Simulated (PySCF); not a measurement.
## cis-[V(CN)2(H2O)4]+: what the settings change

cis-[V(CN)2(H2O)4]+ holds V(III), d2, at total charge +1. The structure is a PBE0-D3(BJ)/def2-SVP geometry optimised for multiplicity 3; coordination octahedral, point group C1, metal–donor distances 2.04–2.11 Å.

```
17

V     0.0000    0.0000    0.0000
C     2.0257   -0.2406   -0.0046
N     3.1575   -0.5170   -0.0058
O    -2.1085   -0.0109   -0.0124
H    -2.5275    0.8639    0.0211
H    -2.7547   -0.6364   -0.3673
C    -0.2444    2.0257    0.0204
N    -0.5208    3.1567    0.0642
O    -0.0147   -2.1130    0.0233
H    -0.6312   -2.7382    0.4281
H     0.8607   -2.5310    0.0007
O     0.1450    0.1388    2.0296
H     1.0133   -0.0920    2.3996
H    -0.1033    0.9991    2.4074
O     0.1375    0.1407   -2.0273
H     0.9940   -0.1061   -2.4136
H    -0.1101    0.9992   -2.4081
```

Method (PySCF 2.14, density fitting): CASSCF(2,5) with orbitals averaged over all microstates of the shell, strongly contracted NEVPT2 on the averaged canonical orbitals; basis x2c-TZVPall on the metal, x2c-SVPall elsewhere; spin-free X2C; gas phase; spin-orbit coupling by state interaction with the mean-field operator over all roots.

Base run: NEVPT2 ground state 3T1g-like, next 3T1g-like at 2242, then 3T1g-like at 2992 cm⁻¹, 10Dq(CASSCF) 17629, B(CASSCF) 931, ζ 187 cm⁻¹, D 5.31 cm⁻¹, g 1.829 1.881 1.962, μeff(300 K) 2.80 μB.

Task: What happens with the basis x2c-TZVPall on all atoms?

Result: NEVPT2 ground state 3T1g-like, next 3T1g-like at 2269, then 3T1g-like at 2894 cm⁻¹, 10Dq(CASSCF) 17403, B(CASSCF) 932, ζ 188 cm⁻¹, D 5.34 cm⁻¹, g 1.831 1.877 1.961, μeff(300 K) 2.80 μB. It took 110 s against 37 s on a shared host of the same kind.

Task: What happens with orbitals averaged over the highest spin alone?

Result: NEVPT2 ground state 3T1g-like, next 3T1g-like at 2196, then 3T1g-like at 2966 cm⁻¹, 10Dq(CASSCF) 17624, B(CASSCF) 942, ζ 190 cm⁻¹, D 5.55 cm⁻¹, g 1.822 1.877 1.961, μeff(300 K) 2.79 μB.

NEVPT2 lifts 3T2g-like from 16079 to 18732 cm⁻¹; on the d shell alone it tends to overshoot states that fill the eg-type orbitals. NEVPT2 on the d shell alone tends to put d–d bands too high for such charged or covalently bound ions.

Hardware for the timed runs behind this: one thread of Arm Neoverse N1. The machines were shared with other jobs.
